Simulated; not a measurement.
Reaction (redistribution): `CS[SiH2][SiH3]` + `[SiH3][SiH2]O[SiH2]S` → `CS[SiH2][SiH2]S` + `[SiH3]O[SiH2][SiH3]`

Isolated molecules relaxed with PBE0-D4/def2-TZVP; ΔE leaves out vibrations. CCSD(T)/CBS is the MP2 limit (def2-TZVPP, def2-QZVPP) plus CCSD(T) − MP2 in def2-TZVPP, frozen cores. Functionals use def2-TZVPP. Each species was taken in one conformer, which may not be the lowest.

`CS[SiH2][SiH3]`:

```xyz
12

C    -0.260   -1.072    2.324
S    -0.828   -1.059    0.599
Si    0.409    0.484   -0.189
Si   -0.133    0.714   -2.452
H    -0.444   -0.110    2.803
H     0.799   -1.321    2.384
H    -0.835   -1.841    2.840
H     0.181    1.762    0.544
H     1.849    0.135   -0.021
H     0.112   -0.563   -3.172
H    -1.563    1.091   -2.602
H     0.712    1.779   -3.058
```

`[SiH3][SiH2]O[SiH2]S`:

Z-matrix (Å, degrees):
```
Si
Si 1 2.346
H 1 1.488 2 110.8
H 1 1.488 2 110.6 3 120.5
H 1 1.489 2 109.2 3 -120.0
O 2 1.650 1 111.7 3 -59.7
H 2 1.488 1 109.9 3 62.2
H 2 1.486 1 110.4 3 -178.5
Si 6 1.632 2 139.2 1 46.6
S 9 2.131 6 112.6 2 36.6
H 9 1.482 6 110.5 2 -79.2
H 9 1.479 6 107.0 2 158.7
H 10 1.344 9 94.6 6 70.7
```

`CS[SiH2][SiH2]S`:

Z-matrix (Å, degrees):
```
C
S 1 1.816
H 1 1.089 2 106.7
H 1 1.091 2 111.2 3 118.5
H 1 1.090 2 111.0 3 -118.6
Si 2 2.137 1 99.6 3 177.6
Si 6 2.347 2 108.2 1 59.6
H 6 1.485 2 105.2 1 178.7
H 6 1.490 2 110.8 1 -62.8
S 7 2.140 6 106.1 2 36.7
H 7 1.487 6 112.2 2 155.7
H 7 1.490 6 110.7 2 -84.4
H 10 1.352 7 92.6 6 -17.2
```

`[SiH3]O[SiH2][SiH3]`:

```xyz
12

Si    1.860    0.534   -1.009
O     0.240    0.681   -1.170
Si   -1.223    0.357   -0.503
Si   -1.018   -0.865    1.491
H     2.177   -0.226    0.231
H     2.406   -0.190   -2.183
H     2.473    1.883   -0.928
H    -2.033   -0.413   -1.485
H    -1.922    1.643   -0.236
H    -0.238   -0.106    2.505
H    -0.342   -2.169    1.251
H    -2.379   -1.127    2.035
```

```
        level  ΔE (eV)
         PBE0     0.13
HF/def2-QZVPP     0.21
```

Problem. What does CCSD(T)/CBS give? (Estimate.)

Solution. Computed: +0.11 eV. The listed levels differ from it by 0.02, 0.10 eV.

Largest T1 diagnostic among the species: 0.012.

The D4 term adds −0.06 eV with B3LYP and −0.03 eV with PBE0; it sums over pairs of atoms, weighted by their polarisabilities, and B3LYP, whose exchange is more repulsive, gets the larger term. In def2-TZVPP, CCSD(T) changes the Hartree–Fock value by −0.08 eV (the triples alone add −0.02 eV) and MP2 changes it by −0.11 eV.

B3LYP here is the variant with VWN-RPA as its local correlation; programs differ in this.

CCSD(T)/CBS has its own doubt, a few kJ/mol and more with outer-core shells, so smaller differences from it don't rank the levels.

Wall times of runs on species here (12 to 13 atoms): PBE0-D4/def2-TZVPP single point (4 runs), 2.7 to 10 s each; MP2/def2-QZVPP single point (4 runs), 19 to 88 s each; PBE0-D4/def2-TZVP relaxation (4 runs), 25 s to 3.1 min each; PBE0-D4/def2-TZVP vibrational analysis, 2.3 min; CCSD(T)/def2-TZVPP single point (4 runs), 74 s to 16 min each. They ran on 4 threads of Arm Neoverse V1 or Intel Xeon at 2.5 GHz (where recorded). Some hosts were shared, so the times are rough. The program was a development build.
